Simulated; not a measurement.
Reactions of C₂H₆Mg, SMILES `[CH3][Mg][CH3]`.

Gas-phase electronic energies from the program, PBE0-D4/def2-TZVP geometries. CBS: MP2 limit from def2 TZ/QZ plus the TZ coupled-cluster correction, frozen cores. This one scheme is used for every species, atoms too. DFT in def2-TZVPP. No spin–orbit coupling; open shells (•) take unrestricted orbitals. Spin–orbit coupling would lower the free atoms: a little for Cl, F. For Mg outer-core shells are correlated without core-valence functions, so the limit isn't a true one: a few kJ/mol of doubt a bond, and 10 to 20 or more in all where bonds break to atoms. One conformer a species, not always the lowest.

```
                                                                    reaction  CCSD(T)/CBS(def2) (kcal/mol)
                            `[CH3][Mg][CH3]` + Cl• → `[CH2][Mg][CH3]`• + HCl                          -1.7
                            `[CH3][Mg][CH3]` + `CBN` → `CBNC` + `[CH3][MgH]`                          15.9
`[CH3][Mg][CH3]` + `[NH2][AlH][SiH2]S` → `CS[SiH2][AlH][NH2]` + `[CH3][MgH]`                          11.5
                   `[CH3][Mg][CH3]` + `O[SiH3]` → `[CH3][Mg][O][SiH3]` + CH₄                             ?
                             `[CH3][Mg][CH3]` + F• → `[CH2][Mg][CH3]`• + H–F                         -36.4
              `[CH3][Mg][CH3]` + `B1N[SiH2]1` → `CN1B[SiH2]1` + `[CH3][MgH]`                          13.1
                        `[CH3][Mg][CH3]` + `N=C=S` → `CN=C=S` + `[CH3][MgH]`                             ?
                     `[CH3][Mg][CH3]` + `[SiH3]`• → `[CH2][Mg][CH3]`• + SiH₄                           8.8
```

Question: Fill in the missing values. (Estimate.)

Answer: Computed: `[CH3][Mg][CH3]` + `O[SiH3]` → `[CH3][Mg][O][SiH3]` + CH₄: -44.4 kcal/mol; `[CH3][Mg][CH3]` + `N=C=S` → `CN=C=S` + `[CH3][MgH]`: +12.5 kcal/mol.

Largest T1 diagnostic: 0.019, for `N=C=S`.

Wall times of runs on species here (2 to 13 atoms): PBE0-D4/def2-TZVPP single point (18 runs), 0.15 to 5.5 s each on 2 to 4 threads; CCSD(T)/def2-TZVPP single point (18 runs), 0.25 s to 5.1 min each on 2 to 4 threads, plus one NVIDIA H100 GPU for one of the runs; PBE0-D4/def2-TZVP relaxation (18 runs), 0.65 to 81 s each on 2 to 4 threads; PBE0-D4/def2-TZVP vibrational analysis (18 runs), 1.2 s to 3.1 min each on 2 to 4 threads. They ran on various AMD EPYC, Arm Neoverse and Intel Xeon processors (where recorded). Some hosts and some GPUs were shared with other jobs. The program was a development build.
